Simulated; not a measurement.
Reactions of C$_{2}$H$_{3}$ClOSe, SMILES `OC=C(Cl)[SeH]`.

Isolated molecules relaxed with PBE0-D4/def2-TZVP; ΔE leaves out vibrations. CBS: MP2 limit from def2 TZ/QZ plus the TZ coupled-cluster correction, frozen cores. This one scheme is used for every species, atoms too. Double bonds are as drawn, so ΔE can hold a change between cis and trans. DFT in def2-TZVPP. Open shells (•) are unrestricted, without spin–orbit coupling. Spin–orbit coupling would lower the free atoms: a little for C, Cl, O; clearly for Se. def2 core potentials past Kr. For Ge, Se, Sn outer-core shells are correlated without core-valence functions, so the limit isn't a true one: a few kJ/mol of doubt a bond, and 10 to 20 or more in all where bonds break to atoms. Scalar relativity is left out up to krypton. One conformer a species, not always the lowest.

| reaction | HF/CBS(def2) (eV) | MP2/CBS(def2) (eV) | PBE-D4 (eV) | PBE0-D4 (eV) |
| --- | --- | --- | --- | --- |
| `O/C=C(/Cl)[SeH]` + `C[O][GeH2][CH3]` → `C[O][GeH]([CH3])[SeH]` + `O/C=C\Cl` | -1.48 | -1.42 | -1.40 | -1.45 |
| `O/C=C(/Cl)[SeH]` + `F[SiH](F)[SeH]` → `F[Si](F)([SeH])[SeH]` + `O/C=C\Cl` | -1.37 | -1.35 | -1.36 | -1.40 |
| `O/C=C(/Cl)[SeH]` + `[CH3][SnH2][Cl]` → `[CH3][SnH2][SeH]` + `OC=C(Cl)Cl` | 0.40 | 0.29 | 0.21 | 0.23 |
| `O/C=C(/Cl)[SeH]` + `N=C(F)Cl` → `N=C(Cl)[SeH]` + `O/C=C(/F)Cl` | 0.30 | 0.27 | 0.17 | 0.22 |
| `O/C=C(/Cl)[SeH]` + H₂ → `C=C(Cl)[SeH]` + H₂O | -1.11 | -1.03 | -0.83 | -0.90 |
| `O/C=C(/Cl)[SeH]` + CH₄ → `C/C(Cl)=C\O` + H₂Se | -0.28 | -0.08 | -0.11 | -0.16 |
| `O/C=C(/Cl)[SeH]` + `CC[SiH3]` → `CC[SiH2][SeH]` + `O/C=C\Cl` | -1.45 | -1.39 | -1.34 | -1.41 |
| `O/C=C(/Cl)[SeH]` → 2 C• + Cl• + 3 H• + O• + Se• | 19.47 | 30.64 | 30.96 | 29.93 |
| `O/C=C(/Cl)[SeH]` + `[CH3][AlH][CH3]` → `[CH3][Al]([CH3])[SeH]` + `O/C=C\Cl` | -2.21 | -2.10 | -2.04 | -2.11 |
| `O/C=C(/Cl)[SeH]` + `C[O][GeH]([F])[Cl]` → `C[O][Ge]([F])([Cl])[SeH]` + `O/C=C\Cl` | -1.41 | -1.34 | -1.35 | -1.38 |

Q: Give the CCSD(T)/CBS values in the same order. (Best estimate.)

A: the program gave: -1.42, -1.35, 0.28, 0.23, -1.02, -0.15, -1.39, 29.65, -2.11, -1.35 eV.

Largest T1 diagnostic: 0.013, for `N=C(F)Cl`.

Wall times of runs on species here (2 to 13 atoms): PBE-D4/def2-TZVPP single point (24 runs), 0.1 to 12 s each on 2 to 4 threads, plus one NVIDIA H100 GPU for 2 of the runs; PBE0-D4/def2-TZVPP single point (24 runs), 0.05 to 15 s each on 2 to 4 threads, plus one NVIDIA H100 GPU for 2 of the runs; CCSD(T)/def2-TZVPP single point (24 runs), 0.1 s to 4.2 min each on 2 to 4 threads, plus one NVIDIA H100 GPU for 2 of the runs; PBE0-D4/def2-TZVP vibrational analysis (21 runs), 0.15 s to 2.9 min each on 2 to 4 threads. They ran on various AMD EPYC, Arm Neoverse and Intel Xeon processors (where recorded). Some hosts and some GPUs were shared with other jobs. The program was a development build.
